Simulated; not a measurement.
The numbers below are computed, except where a source is named.
All-electron atom: Cn in [Rn] 5f14 6d10 7s2 (a chosen configuration; the ground configuration is not known). Level of theory: scalar-relativistic Kohn-Sham, PBE, spin-unpolarised, spherical densities, finite nucleus; Fermi nuclear charge, rms radius 6.07 fm (estimated from 0.836 A^(1/3) + 0.57 fm) (a radial shooting solver on a logarithmic mesh with Libxc functionals).

Unscreened Slater integrals over Kohn-Sham orbitals (eV).

| integral | value |
|---|---|
| F0(6d,6d) | 14.108 |
| F2(6d,6d) | 7.3651 |
| F4(6d,6d) | 4.8894 |
| F0(6d,7s) | 11.350 |
| G2(6d,7s) | 3.9918 |
| F0(6d,6p) | 16.494 |
| F2(6d,6p) | 7.9151 |
| G1(6d,6p) | 8.7780 |
| G3(6d,6p) | 5.5175 |
| F0(6d,5f) | 17.930 |
| F2(6d,5f) | 5.1545 |
| F4(6d,5f) | 2.5294 |
| G1(6d,5f) | 1.6674 |
| G3(6d,5f) | 1.5179 |
| G5(6d,5f) | 1.2314 |
| F0(7s,7s) | 9.9950 |
| F0(7s,6p) | 12.298 |
| G1(7s,6p) | 1.3334 |
| F0(7s,5f) | 12.873 |
| G3(7s,5f) | 0.49608 |
| F0(6p,6p) | 20.979 |
| F2(6p,6p) | 11.491 |
| F0(6p,5f) | 24.639 |
| F2(6p,5f) | 9.9352 |
| G2(6p,5f) | 4.6850 |
| G4(6p,5f) | 3.7607 |
| F0(5f,5f) | 34.593 |
| F2(5f,5f) | 17.668 |
| F4(5f,5f) | 11.803 |
| F6(5f,5f) | 8.7833 |

Cost: the run behind this needed 0.2 s of wall time on one thread (processor not recorded).
